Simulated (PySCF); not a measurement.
Species: C7H11S (doublet state).
Z-matrix (Å and degrees, GFN2-xTB geometry), rows numbered from 1:
```
C 
S   1  1.8154
C   2  1.8204  1   99.83
C   3  1.5142  2  113.57  1   -85.13
C   4  1.5355  3  127.24  2    59.30
C   5  1.5365  4   70.59  3   178.12
C   6  1.5330  5   90.09  4   -45.19
C   6  1.5357  5   89.94  4    44.97
H   1  1.0854  2  109.87  3    59.73
H   1  1.0848  2  106.65  3   179.05
H   1  1.0868  2  109.37  3   -62.11
H   3  1.0907  2  105.83  1   154.96
H   3  1.0911  2  107.94  1    37.86
H   5  1.0867  4  117.15  3    66.76
H   5  1.0859  4  117.12  3   -71.16
H   7  1.0855  4  116.87  3    67.24
H   7  1.0860  4  116.93  3   -69.61
H   8  1.0850  4  116.86  3    71.33
H   8  1.0855  4  116.88  3   -65.40
```

The hyperfine couplings belong to this conformer and change with its torsions.

As a line formula: `CSCC12C[C](C1)C2` [radical].

Computed, not measured: UKS B3LYP, pcH-1 on C H S, non-relativistic, mean-field spin-orbit, GIAO in PySCF. One conformer (not necessarily the lowest) at the GFN2-xTB geometry, without solvent, vibrations or thermal averaging. Couplings are sensitive to structure, and on GFN2-xTB geometries they can be far from those on DFT ones. The SCF solution wasn't tested for stability.

Task: Where do the isotropic ENDOR lines of H12/H13, H14 (×6) and H9/H10/H11 fall at 340.7 mT, to first order?

Result: For S = 1/2 in fast tumbling each set of equivalent nuclei gives two lines, ν± = |νn ± a/2| to first order, with νn = g_N μN B/h and μN/h = 7.62259 MHz/T.

```tsv
nuclei	isotope	g_N	νn (MHz)	a_iso (MHz)	lower line (MHz)	upper line (MHz)
H12/H13	1H	5.5857	14.51	-3.86	12.58	16.43
H14 (×6)	1H	5.5857	14.51	-2.49	13.26	15.75
H9/H10/H11	1H	5.5857	14.51	0.66	14.18	14.84
```

Task: Which pairs are centred on the nuclear Larmor frequency, and which on half the coupling?

Result: Centred on νn, since |a| < 2νn: H12/H13, H14 (×6) and H9/H10/H11. No pair has |a| > 2νn.

Nuclei that the bonding pattern makes equivalent are averaged, as if the motion that swaps them (rotation, inversion, ring flip) were fast.

The PySCF run behind this (19 atoms in its input) took 1.7 min on one thread of Arm Neoverse V2, with a peak memory of 1 GiB. The host was shared with other jobs, which can slow a run.
